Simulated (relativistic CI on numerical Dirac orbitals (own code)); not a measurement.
Computed by Dirac-Coulomb-Breit CI, separate exchange-only KLI orbitals for each configuration, model QED (radiative potential, 1s self-energy scaled to tabulated hydrogen-like ionisation energies), unscaled Slater integrals (own radial code, finite nucleus).

The strongest absorption lines from the ground level of an ion, among the configurations computed and to levels below about 2340 eV (vacuum wavelength in Å, gf): 8.7589 (0.00072), 8.8520 (0.0036), 12.447 (0.8), 12.468 (1.4), 12.712 (0.016), 12.899 (0.59), 13.363 (0.19), 13.496 (0.002).

(1) Which ion is it?
A. Bh84+
B. Bh82+
C. Fm77+
D. Fl91+

## Answers

(1) A. Bh84+ has 23 electrons and the ground level 3s2 3p6 3d5 2D_5/2; the strongest line goes to 3s2 3p5 3d6 2D°_5/2. The pattern of lines fixes the number of electrons, and along that sequence the line energies rise steadily with the charge (about as its square where n changes within one kind of shell, about linearly where n is kept but much faster in heavy ions where fine structure, which grows about as Z⁴, sets the gap, and irregularly where shells cross), which fixes Z. Configurations outside the model, such as inner-shell arrays, can give stronger lines. At this charge energies of transitions that change n are usually good to better than 1 %, and those within a shell (Δn = 0) to a few per cent.

LS names give the leading component of a level, which can be under half, so a name can repeat, a term be missing and a line seem to break the LS rules.

The calculation behind this took 1.5 s (wall time) on one thread (processor not recorded).
